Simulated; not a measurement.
Reactions of ClH$_{6}$N$_{3}$Si, SMILES `N[Si](N)(N)Cl`.

Program: an electronic-structure code. Geometries: PBE0-D4/def2-TZVP. ΔE: electronic, gas phase. CCSD(T)/CBS is the MP2 limit (def2-TZVPP, def2-QZVPP) plus CCSD(T) − MP2 in def2-TZVPP, frozen cores. This one scheme is used for every species, atoms too. DFT in def2-TZVPP. B3LYP here is the variant with VWN-RPA as its local correlation; programs differ in this. Open shells (•) are unrestricted, without spin–orbit coupling. Spin–orbit coupling would lower the free atoms: a little for Cl, Si. Each species was taken in one conformer, which may not be the lowest.

```json
{"reaction": "`N[Si](N)(N)Cl` → Cl• + 6 H• + 3 N• + Si•", "CCSD(T)/CBS(def2) (kJ/mol)": "?"}
{"reaction": "`N[Si](N)(N)Cl` + SiH₄ → `N[Si](N)([SiH3])Cl` + NH₃", "CCSD(T)/CBS(def2) (kJ/mol)": "70"}
{"reaction": "`N[Si](N)(N)Cl` + HCl → `N[Si](N)(Cl)Cl` + NH₃", "CCSD(T)/CBS(def2) (kJ/mol)": "-45"}
{"reaction": "`N[Si](N)(N)Cl` + `C=C` → `C=C[Si](N)(N)Cl` + NH₃", "CCSD(T)/CBS(def2) (kJ/mol)": "?"}
{"reaction": "`N[Si](N)(N)Cl` + NH₃ → `N[Si](N)(N)N` + HCl", "CCSD(T)/CBS(def2) (kJ/mol)": "51"}
{"reaction": "`N[Si](N)(N)Cl` + H₂ → `N[SiH](N)N` + HCl", "CCSD(T)/CBS(def2) (kJ/mol)": "94"}
{"reaction": "`N[Si](N)(N)Cl` + CH₄ → `C[Si](N)(N)N` + HCl", "CCSD(T)/CBS(def2) (kJ/mol)": "116"}
{"reaction": "`N[Si](N)(N)Cl` + H–F → `N[Si](N)(N)F` + HCl", "CCSD(T)/CBS(def2) (kJ/mol)": "-47"}
{"reaction": "`N[Si](N)(N)Cl` → `NN` + `N[Si]Cl`", "CCSD(T)/CBS(def2) (kJ/mol)": "?"}
{"reaction": "`N[Si](N)(N)Cl` + `C#N` → `N#C[Si](N)(N)Cl` + NH₃", "CCSD(T)/CBS(def2) (kJ/mol)": "16"}
```

Q: Fill in the missing values. (Best estimate.)

A: The calculation gave: `N[Si](N)(N)Cl` → Cl• + 6 H• + 3 N• + Si•: +3931.3 kJ/mol; `N[Si](N)(N)Cl` + `C=C` → `C=C[Si](N)(N)Cl` + NH₃: +53.0 kJ/mol; `N[Si](N)(N)Cl` → `NN` + `N[Si]Cl`: +441.5 kJ/mol.

Largest T1 diagnostic: 0.014, for `C#N`.

Wall times of runs on species here (2 to 14 atoms): PBE0-D4/def2-TZVPP single point (19 runs), 0.05 to 14 s each on 2 to 4 threads, plus one NVIDIA H100 GPU for one of the runs; MP2/def2-QZVPP single point (9 runs), 5.5 to 61 s each on 2 to 4 threads, plus one NVIDIA H100 GPU for one of the runs. They ran on various AMD EPYC, Arm Neoverse and Intel Xeon processors (where recorded). Some hosts and some GPUs were shared with other jobs. The program was a development build.
